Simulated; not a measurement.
Reactions of `F[Si](F)(F)[SiH2]Cl`.

Program: an electronic-structure code. Geometries: PBE0-D4/def2-TZVP. ΔE: electronic, gas phase. CCSD(T)/CBS is the MP2 limit (def2-TZVPP, def2-QZVPP) plus CCSD(T) − MP2 in def2-TZVPP, frozen cores. This one scheme is used for every species. Functionals use def2-TZVPP. Elements past krypton have def2 core potentials. For Br, I outer-core shells are correlated without core-valence functions, which leaves a few kJ/mol of doubt a bond. Scalar relativity is left out up to krypton. One conformer a species, not always the lowest.

```tsv
reaction	CCSD(T)/CBS(def2) (kJ/mol)
`F[Si](F)(F)[SiH2]Cl` + `C=CO[Si](Cl)(Cl)Cl` → `F[Si](F)(F)O[Si](Cl)(Cl)Cl` + `C=C[SiH2]Cl`	?
`F[Si](F)(F)[SiH2]Cl` + HI → `F[Si](F)(F)I` + `[SiH3]Cl`	-88
`F[Si](F)(F)[SiH2]Cl` + `CO[SiH](O)F` → `O[SiH](F)[SiH2]Cl` + `CO[Si](F)(F)F`	2
`F[Si](F)(F)[SiH2]Cl` + HBr → `F[Si](F)(F)Br` + `[SiH3]Cl`	-102
`F[Si](F)(F)[SiH2]Cl` → `F[SiH2]Cl` + `F[Si]F`	?
`F[Si](F)(F)[SiH2]Cl` + `[NH2][AlH][OH]` → `[NH2][Al]([OH])[SiH2]Cl` + `F[SiH](F)F`	-26
`F[Si](F)(F)[SiH2]Cl` → `F[SiH](F)F` + `[SiH]Cl`	?
`F[Si](F)(F)[SiH2]Cl` + H₂S → `F[Si](F)(F)S` + `[SiH3]Cl`	-72
`F[Si](F)(F)[SiH2]Cl` + `C=C[SiH](N)Cl` → `C=C[SiH](Cl)N[SiH2]Cl` + `F[SiH](F)F`	-88
`F[Si](F)(F)[SiH2]Cl` + H₂S → `S[SiH2]Cl` + `F[SiH](F)F`	-81
```

(1) Fill in the missing values. (Estimate.)

Largest T1 diagnostic: 0.015, for `F[Si]F`.

Answers

(1) The program gave: `F[Si](F)(F)[SiH2]Cl` + `C=CO[Si](Cl)(Cl)Cl` → `F[Si](F)(F)O[Si](Cl)(Cl)Cl` + `C=C[SiH2]Cl`: -218.5 kJ/mol; `F[Si](F)(F)[SiH2]Cl` → `F[SiH2]Cl` + `F[Si]F`: +143.3 kJ/mol; `F[Si](F)(F)[SiH2]Cl` → `F[SiH](F)F` + `[SiH]Cl`: +175.0 kJ/mol.

Wall-clock times of runs on species here (2 to 14 atoms): PBE0-D4/def2-TZVPP single point (23 runs), 0.25 to 9.5 s each on 2 to 4 threads, plus one NVIDIA H100 GPU for 3 of the runs; PBE0-D4/def2-TZVP vibrational analysis (20 runs), 2.9 s to 2.9 min each on 2 to 4 threads, plus one NVIDIA H100 GPU for one of the runs. They ran on various AMD EPYC, Arm Neoverse and Intel Xeon processors (where recorded). Some hosts and some GPUs were shared, and the program was a development build.
